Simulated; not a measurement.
Values are calculated unless marked as measured or tabulated.
At3+, configuration [Xe] 4f14 5d9.75 6s2 6p2.25 (fractional occupations, a model configuration).

Code: a radial shooting solver on a logarithmic mesh with Libxc functionals. Model: Dirac Kohn-Sham, PBEsol, spin-unpolarised, spherical densities, finite nucleus; open shells fill j = l - 1/2 first; Fermi nuclear charge, rms radius 5.5391 fm.

Energy parts (hartree):
total: -22911.3164
kinetic: 27009.0980
electron-nucleus: -58175.2107
Hartree: 8663.3592
exchange-correlation: -408.5630

Orbitals (lengths in bohr, moments of r in powers of bohr; r(max) is where P^2 peaks; r(90%) holds 90 % of the orbital's charge):
orbital  occ.  eigenvalue (hartree)   <1/r>  r(90%)    r(max)       <r^4>
1s1/2       2             -3515.831   107.1  0.0281  0.009304   2.960e-07
2s1/2       2             -637.7924   26.66   0.100   0.05458  0.00004173
2p1/2       2             -613.7782   26.63  0.0872   0.03965  0.00002436
2p3/2       4             -518.2916   20.80  0.0995   0.04771  0.00004103
3s1/2       2             -156.4506   9.763   0.244    0.1536    0.001498
3p1/2       2             -145.4877   9.678   0.235    0.1428    0.001288
3p3/2       4             -123.9646   8.148   0.259    0.1590    0.001887
3d3/2       4             -105.9725   8.050   0.233    0.1231    0.001223
3d5/2       6             -101.4444   7.718   0.240    0.1275    0.001369
4s1/2       2             -37.69976   4.162   0.521    0.3441     0.03201
4p1/2       2             -32.87581   4.055   0.527    0.3409     0.03334
4p3/2       4             -27.49682   3.525   0.577    0.3734     0.04781
4d3/2       4             -19.64173   3.335   0.595    0.3632     0.05340
4d5/2       6             -18.63833   3.218   0.611    0.3729     0.05929
4f5/2       6              -8.39825   2.906   0.653    0.3252     0.07873
4f7/2       8              -8.15944   2.862   0.662    0.3296     0.08316
5s1/2       2              -7.95555   1.772    1.12    0.7368      0.6901
5p1/2       2              -6.22591   1.656    1.19    0.7669      0.8898
5p3/2       4              -5.12293   1.462    1.32    0.8413       1.317
5d3/2       4              -2.65092   1.207    1.62    0.9479       2.952
5d5/2    5.75              -2.50406   1.164    1.67    0.9755       3.358
6s1/2       2              -1.73518  0.7057    2.63     1.675       20.69
6p1/2       2              -1.30069  0.6146    3.01     1.875       35.28
6p3/2    0.25              -1.14345  0.5508    3.31     2.074       51.55

The highest occupied level is 6p3/2 at -31.115 eV. Summed over all electrons, <r^2> = 46.18 bohr^2, which gives a Langevin (diamagnetic) susceptibility term of -36.6 x 10^-6 cm^3/mol. The density falls to 0.001 e/bohr^3 at r = 3.68 bohr. The electron density at the nucleus is 3.499e+06 e/bohr^3.

The calculation behind this took 2.7 s on one thread (processor not recorded).
